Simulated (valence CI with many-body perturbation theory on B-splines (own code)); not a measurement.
# E1 transitions of Ds¹⁰³⁺

Method: relativistic CI+MBPT: five valence electrons over a frozen Dirac-Fock core [He], a basis of 9 s, 9 p, 8 d, 6 f, 3 g, 1 h functions for each j, with the one-electron correlation potential Σ1, the two-electron term Σ2, the three-electron term Σ3, Breit, model QED; selected CI, second order for the rest (own B-spline code, finite nucleus).

No measured spectrum was set against this ion. As an estimate, large intervals hold to a few tenths of a per cent, small ones and those within an open d or f shell to about a per cent. Among the levels kept, up to 1700 cm⁻¹ of a level comes from second order outside the variational space, and about a tenth of that is noise between levels of different J, which matters for small intervals.

Lines 101 to 150 of 300 in falling wavelength, among levels below 265050 × 10³ cm⁻¹, chosen from the strongest by gf and those to the six lowest levels. Wavelengths and rates use the calculated energies. Electric multipoles are in the length gauge, E1 and E2 with the static RPA response of the core. Weak lines are less certain than strong ones. Lines between different terms over intervals too small for the method are left out, as are lines whose strength nearly cancels. The highest levels of a list are the least certain.

Levels are named by their leading jj configuration (3d3/2^4 stands for four electrons in 3d with j = 3/2), which in mixed levels can hold well under half, so a name can repeat and another be missing. Letters in brackets count levels of one name in rising energy.

```
λ vac (Å)                               Upper                         Lower   A (s⁻¹)  log gf  Branch %
    1.705          (2s^2 2p1/2^2 4f5/2) J=5/2    (2s^2 2p1/2^2 3d5/2) J=5/2  1.04e+14   -0.57       5.9
    1.679          (2s^2 2p1/2^2 4f7/2) J=7/2    (2s^2 2p1/2^2 3d5/2) J=5/2  1.60e+15    0.73      95.2
    1.602          (2s^2 2p1/2^2 4d3/2) J=3/2    (2s^2 2p1/2^2 3p3/2) J=3/2  1.49e+14   -0.64      12.2
    1.592          (2s^2 2p1/2^2 3p1/2) J=1/2    (2s 2p1/2^2 2p3/2^2) J=1/2  1.70e+10   -4.89       0.1
    1.574          (2s^2 2p1/2^2 4f5/2) J=5/2    (2s^2 2p1/2^2 3d3/2) J=3/2  1.61e+15    0.55      91.9
    1.550          (2s^2 2p1/2^2 4d5/2) J=5/2    (2s^2 2p1/2^2 3p3/2) J=3/2  7.97e+14    0.24      23.9
    1.324             (2s^2 2p1/2^2 4s) J=1/2    (2s^2 2p1/2^2 3p1/2) J=1/2  1.27e+14   -1.18       9.6
    1.316                (2s^2 2p3/2^3) J=3/2    (2s 2p1/2^2 2p3/2^2) J=1/2  1.64e+12   -2.77       7.2
    1.289                (2s^2 2p3/2^3) J=3/2    (2s 2p1/2^2 2p3/2^2) J=5/2  1.79e+12   -2.75       7.8
    1.288          (2s^2 2p1/2^2 4p1/2) J=1/2       (2s^2 2p1/2^2 3s) J=1/2  6.00e+14   -0.53      74.5
    1.171             (2s^2 2p1/2^2 5s) J=1/2    (2s^2 2p1/2^2 3p3/2) J=3/2  2.43e+14   -1.00      31.8
    1.166        (2s 2p1/2 2p3/2^3) J=3/2 [a]    (2s^2 2p1/2 2p3/2^2) J=1/2  4.40e+12   -2.45       0.6
    1.161          (2s 2p1/2^2 2p3/2^2) J=5/2    (2s^2 2p1/2^2 2p3/2) J=3/2  2.37e+14   -0.54      99.9
    1.157          (2s^2 2p1/2^2 4d3/2) J=3/2    (2s^2 2p1/2^2 3p1/2) J=1/2  5.56e+14   -0.35      45.7
    1.157     (2s 2p1/2^2 2p3/2 3s) J=3/2 [a]       (2s^2 2p1/2^2 3s) J=1/2  9.97e+13   -1.10       4.3
    1.154        (2s 2p1/2 2p3/2^3) J=3/2 [a]    (2s^2 2p1/2 2p3/2^2) J=5/2  2.93e+13   -1.63       3.9
    1.153        (2s 2p1/2 2p3/2^3) J=3/2 [a]    (2s^2 2p1/2 2p3/2^2) J=3/2  7.11e+14   -0.25      94.3
    1.152          (2s^2 2p1/2^2 3p3/2) J=3/2    (2s 2p1/2^2 2p3/2^2) J=1/2  1.18e+10   -5.03       0.0
    1.150            (2s 2p1/2 2p3/2^3) J=5/2    (2s^2 2p1/2 2p3/2^2) J=5/2  6.91e+14   -0.09      93.0
    1.149            (2s 2p1/2 2p3/2^3) J=5/2    (2s^2 2p1/2 2p3/2^2) J=3/2  4.78e+13   -1.25       6.4
    1.147             (2p1/2^2 2p3/2^3) J=3/2    (2s 2p1/2^2 2p3/2^2) J=3/2  1.47e+15    0.06      66.2
    1.147             (2p1/2^2 2p3/2^3) J=3/2    (2s 2p1/2^2 2p3/2^2) J=1/2  3.59e+14   -0.55      16.2
    1.146        (2s 2p1/2 2p3/2^3) J=3/2 [b]    (2s^2 2p1/2 2p3/2^2) J=1/2  4.78e+14   -0.42      27.0
    1.146            (2s 2p1/2 2p3/2^3) J=1/2    (2s^2 2p1/2 2p3/2^2) J=1/2  4.94e+14   -0.71      27.6
    1.145  (2s 2p1/2^2 2p3/2 3p3/2) J=5/2 [b]    (2s^2 2p1/2^2 3p3/2) J=3/2  9.50e+14    0.05      47.3
    1.144               (2p1/2 2p3/2^4) J=1/2      (2s 2p1/2 2p3/2^3) J=1/2  9.77e+14   -0.42      32.7
    1.144               (2p1/2 2p3/2^4) J=1/2  (2s 2p1/2 2p3/2^3) J=3/2 [b]  1.98e+15   -0.11      66.3
    1.144      (2s 2p1/2^2 2p3/2 3p1/2) J=1/2    (2s^2 2p1/2^2 3p1/2) J=1/2  9.96e+14   -0.41      22.6
    1.144  (2s 2p1/2^2 2p3/2 3p1/2) J=3/2 [b]    (2s^2 2p1/2^2 3p1/2) J=1/2  9.00e+14   -0.15      31.3
    1.144  (2s 2p1/2^2 2p3/2 3d3/2) J=3/2 [b]    (2s^2 2p1/2^2 3d3/2) J=3/2  9.99e+14   -0.11      41.3
    1.143         (2s 2p1/2^2 2p3/2 3s) J=1/2       (2s^2 2p1/2^2 3s) J=1/2  9.82e+14   -0.41      29.7
    1.143  (2s 2p1/2^2 2p3/2 3d3/2) J=5/2 [b]    (2s^2 2p1/2^2 3d3/2) J=3/2  9.43e+14    0.04      59.4
    1.142  (2s 2p1/2^2 2p3/2 3p3/2) J=3/2 [b]    (2s^2 2p1/2^2 3p3/2) J=3/2  7.38e+14   -0.24      28.5
    1.142                  (2s 2p3/2^4) J=1/2          (2s^2 2p3/2^3) J=3/2  1.50e+15   -0.23      98.3
    1.141  (2s 2p1/2^2 2p3/2 3d3/2) J=1/2 [b]    (2s^2 2p1/2^2 3d3/2) J=3/2  9.82e+14   -0.42      39.0
    1.141  (2s 2p1/2^2 2p3/2 3p3/2) J=1/2 [b]    (2s^2 2p1/2^2 3p3/2) J=3/2  8.05e+14   -0.50      55.6
    1.141     (2s 2p1/2^2 2p3/2 3s) J=3/2 [b]       (2s^2 2p1/2^2 3s) J=1/2  9.80e+14   -0.12      50.6
    1.140          (2s 2p1/2^2 2p3/2^2) J=1/2    (2s^2 2p1/2^2 2p3/2) J=3/2  7.70e+14   -0.52     100.0
    1.140          (2s 2p1/2^2 2p3/2^2) J=3/2    (2s^2 2p1/2^2 2p3/2) J=3/2  1.51e+15    0.07     100.0
    1.140  (2s^2 2p1/2 2p3/2 3d5/2) J=3/2 [a]    (2s^2 2p1/2^2 3p3/2) J=3/2  2.23e+14   -0.76       4.8
    1.135        (2s 2p1/2 2p3/2^3) J=3/2 [b]    (2s^2 2p1/2 2p3/2^2) J=5/2  1.22e+15   -0.03      68.6
    1.133        (2s 2p1/2 2p3/2^3) J=3/2 [b]    (2s^2 2p1/2 2p3/2^2) J=3/2  7.32e+13   -1.25       4.1
    1.133            (2s 2p1/2 2p3/2^3) J=1/2    (2s^2 2p1/2 2p3/2^2) J=3/2  1.28e+15   -0.31      71.8
    1.131          (2s^2 2p1/2^2 3p3/2) J=3/2    (2s 2p1/2^2 2p3/2^2) J=5/2  6.06e+10   -4.33       0.0
    1.126             (2p1/2^2 2p3/2^3) J=3/2    (2s 2p1/2^2 2p3/2^2) J=5/2  3.89e+14   -0.53      17.5
    1.068          (2s^2 2p1/2^2 3d3/2) J=3/2    (2s^2 2p1/2 2p3/2^2) J=1/2  3.58e+09   -5.61       0.0
    1.058          (2s^2 2p1/2^2 3d3/2) J=3/2    (2s^2 2p1/2 2p3/2^2) J=5/2  3.22e+09   -5.67       0.0
    1.057          (2s^2 2p1/2^2 3d3/2) J=3/2    (2s^2 2p1/2 2p3/2^2) J=3/2  1.65e+10   -4.96       0.0
    1.006          (2s^2 2p1/2^2 3d5/2) J=5/2    (2s^2 2p1/2 2p3/2^2) J=5/2  2.43e+09   -5.66       0.0
   0.8994          (2s^2 2p1/2^2 5p1/2) J=1/2       (2s^2 2p1/2^2 3s) J=1/2  2.97e+14   -1.14      48.9
```

(1) How does gf follow from A for the line at 1.289 Å?

## Answers

(1) gf = 1.4992 × (2J+1)_upper × A / σ², with σ = 77596173 cm⁻¹ and 2J+1 = 4: gf = 0.00178.

The calculation behind this took 3.2 min (wall time) on one thread of Intel Xeon Platinum 8375C (Ice Lake). The host was shared with other jobs.
